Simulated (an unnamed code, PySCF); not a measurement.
Process, species as SMILES: B=[N] -> B=[N-] (an electron is taken up)
Geometries: B3LYP-D3(BJ)/def2-TZVP minima from the unnamed code.

Quantity: adiabatic electron affinity (0 K, with B3LYP-D3(BJ) harmonic zero-point energies from PySCF), positive where the reaction releases energy, in eV. Cores are frozen in the correlated levels unless marked. UHF or UKS for open shells. Spin-orbit coupling is left out. Non-relativistic. Anions need diffuse functions: aug- sets have them; def2-D sets add few; the other sets have none. Basis-set limits of correlation are two-point, X^-3; Hartree-Fock from the larger set.

```
level                                        program  adiabatic electron affinity (eV)
------------------------------------  --------------  --------------------------------
BLYP-D3(BJ)/def2-TZVPD               unnamed + dftd3                                 ?
revPBE-D4/def2-TZVPD                 unnamed + dftd4                              2.90
PBE0/def2-TZVPD                              unnamed                              2.77
HSE06/def2-TZVPD                             unnamed                              2.77
LC-wPBE-D4/def2-TZVPD                unnamed + dftd4                              2.80
wB97M-V/def2-TZVPD                           unnamed                                 ?
B2GP-PLYP-D3(BJ)/def2-TZVPD          unnamed + dftd3                              2.93
B2PLYP-D4/def2-TZVPD                 unnamed + dftd4                              2.94
B2PLYP/def2-TZVPD                            unnamed                              2.93
CCSD/def2-SVPD                               unnamed                                 ?
CCSD/def2-TZVPP                              unnamed                              2.65
CCSD/cc-pVQZ                                 unnamed                                 ?
CCSD(T)/CBS(aug-cc-pVTZ,aug-cc-pVQZ)         unnamed                              3.03
```

Question: Complete the blanks.

Answer: 
- BLYP-D3(BJ)/def2-TZVPD, adiabatic electron affinity (eV): 2.87
- wB97M-V/def2-TZVPD, adiabatic electron affinity (eV): 2.81
- CCSD/def2-SVPD, adiabatic electron affinity (eV): 2.61
- CCSD/cc-pVQZ, adiabatic electron affinity (eV): 2.72
